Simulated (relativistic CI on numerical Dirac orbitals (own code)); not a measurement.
Sensitivity of the levels of Rf⁷⁰⁺ to α and to the nuclear radius

Computed by Dirac-Coulomb-Breit CI, separate exchange-only KLI orbitals for each configuration, derivatives by finite differences, unscaled Slater integrals, QED left out (own radial code, finite nucleus).

CI space (outside the closed core [Ar] 3d10): 4s²4p⁴, 4s²4p³4d, 4s4p⁵, 4s²4p²4d², 4p⁶, 4s²4p³4f, 4s4p⁴4d, 4s²4p²4f². Levels of other configurations are missing.

With x = (α/α₀)² − 1 an excitation energy changes as ω = ω₀ + qx; K = 2q/ω₀ is the relative enhancement. Terms are leading LS components, so labels can repeat. The field-shift factor is F = δν/δ⟨r²⟩ for the transition from the lowest level.

Lowest level 4s²4p⁴ ³P2.

| Level | ω₀ (cm⁻¹) | q (cm⁻¹) | F (GHz/fm²) |
| --- | --- | --- | --- |
| 4s²4p⁴ ¹S0 | 118674 | 5208 | 16.7 |
| 4s²4p³4d ³D°2 | 2182201 | 171200 | 248 |
| 4s²4p³4d ³P°0 | 2224824 | 174100 | 256 |
| 4s²4p³4d ³D°1 | 2238401 | 180100 | 210 |
| 4s²4p³4d ³F°3 | 2239214 | 173900 | 259 |
| 4s²4p³4d ³F°4 | 3137052 | 1.153e+06 | 413 |
| 4s²4p³4d ³D°2 | 3209060 | 1.179e+06 | 306 |
| 4s²4p³4d ³D°3 | 3345826 | 1.176e+06 | 395 |
| 4s²4p³4d ³D°1 | 3399582 | 1.18e+06 | 380 |
| 4s²4p²4d² ³F2 | 4375401 | 373100 | 387 |
| 4s²4p²4d² ³P0 | 4501031 | 382700 | 388 |
| 4s²4p⁴ ³P1 | 4886705 | 7.72e+06 | -8570 |
| 4s²4p⁴ ¹D2 | 4937831 | 7.669e+06 | -8520 |

At this charge energies of transitions that change n are usually good to better than 1 %, and those within a shell (Δn = 0) to a few per cent.

**Question.** Which transition from the lowest level has the largest |K|?

**Answer.** 4s²4p⁴ ³P1 at 4886705 cm⁻¹, K = 3.16.
